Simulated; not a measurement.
All-electron atom: neutral copernicium in [Hg] 5f14 6p4 6d10 7s2 7d2 (a chosen configuration; the ground configuration is not known).

Method: non-relativistic Kohn-Sham, LDA (Slater exchange, Perdew-Wang correlation), spin-polarised, spherical densities, point nucleus; open shells are filled with parallel spins first (spin-orbit coupling, left out, can overturn this in heavy ions); relativity is left out, which matters for an element this heavy; computed with a radial shooting solver on a logarithmic mesh with Libxc functionals.

Energy parts (Ry):
| part | energy |
|---|---|
| total | -81851.9352 |
| kinetic | 81833.8410 |
| electron-nucleus | -193902.5224 |
| Hartree | 31390.5124 |
| exchange-correlation | -1173.7662 |

Orbitals (lengths in bohr, moments of r in powers of bohr; r(max) is where P^2 peaks):
orbital  occ.  eigenvalue (Ry)   <1/r>       <r^4>    r(max)
1s up       1        -11104.45   111.4   1.484e-07  0.008963
1s down     1        -11104.44   111.4   1.484e-07  0.008963
2s up       1        -2006.149   26.63  0.00002250   0.04824
2s down     1        -2006.142   26.63  0.00002250   0.04824
2p up       3        -1953.888   26.70  0.00001378   0.03723
2p down     3        -1953.878   26.70  0.00001378   0.03723
3s up       1        -541.3758   10.67   0.0006809    0.1288
3s down     1        -541.3689   10.67   0.0006809    0.1288
3p up       3        -514.5842   10.65   0.0005790    0.1202
3p down     3        -514.5762   10.65   0.0005789    0.1202
3d up       5        -464.3214   10.63   0.0003548   0.09289
3d down     5        -464.3137   10.63   0.0003548   0.09289
4s up       1        -153.4736   5.021     0.01146    0.2741
4s down     1        -153.4624   5.021     0.01146    0.2741
4p up       3        -140.2464   4.958     0.01132    0.2694
4p down     3        -140.2347   4.958     0.01132    0.2694
4d up       5        -115.3163   4.837     0.01066    0.2552
4d down     5        -115.3047   4.837     0.01066    0.2552
4f up       7        -80.14414   4.662    0.008539    0.2088
4f down     7        -80.13346   4.663    0.008538    0.2088
5s up       1        -38.33211   2.484      0.1620    0.5356
5s down     1        -38.31022   2.485      0.1617    0.5357
5p up       3        -32.53590   2.404      0.1814    0.5435
5p down     3        -32.51274   2.404      0.1811    0.5436
5d up       5        -21.97846   2.230      0.2366    0.5602
5d down     5        -21.95155   2.231      0.2358    0.5602
5f up       7         -8.44572   1.900      0.4591    0.5953
5f down     7         -8.40642   1.904      0.4549    0.5950
6s up       1         -7.07672   1.140       3.001     1.074
6s down     1         -6.97237   1.140       3.021     1.073
6p up       3         -5.11510   1.051       4.179     1.137
6p down     1         -5.01359   1.049       4.235     1.136
6d up       5         -1.99019  0.8376       11.27     1.327
6d down     5         -1.90885  0.8303       11.72     1.332
7s up       1         -0.92710  0.4458       115.4     2.475
7s down     1         -0.89633  0.4481       111.7     2.476
7p up       0         -0.52554  0.3666       264.1     2.897
7p down     0         -0.48798  0.3719       250.5     2.878
7d up       2         -0.10147  0.1994        3240     5.033
7d down     0         -0.05565  0.1855        5620     5.174

The highest occupied level is 7d up at -1.381 eV. The configuration is held as typed, so some empty levels lie below it. The spin density at the nucleus is -1.0768 e/bohr^3 (1s -0.4152, 2s 0.0489, 3s 0.0491, 4s -0.0444, 5s -0.1558, 6s -0.0932, 7s -0.4663). The density falls to 0.001 e/bohr^3 at r = 5.59 bohr. Summed over all electrons, <r^2> = 159.4 bohr^2, which gives a Langevin (diamagnetic) susceptibility term of -126 x 10^-6 cm^3/mol. Virial ratio -V/T = 2.00022. The electron density at the nucleus is 1.02e+06 e/bohr^3. Spin moment in Bohr magnetons: 4.

Time and hardware: the calculation behind this took 0.4 s (wall time) on one thread (processor not recorded).
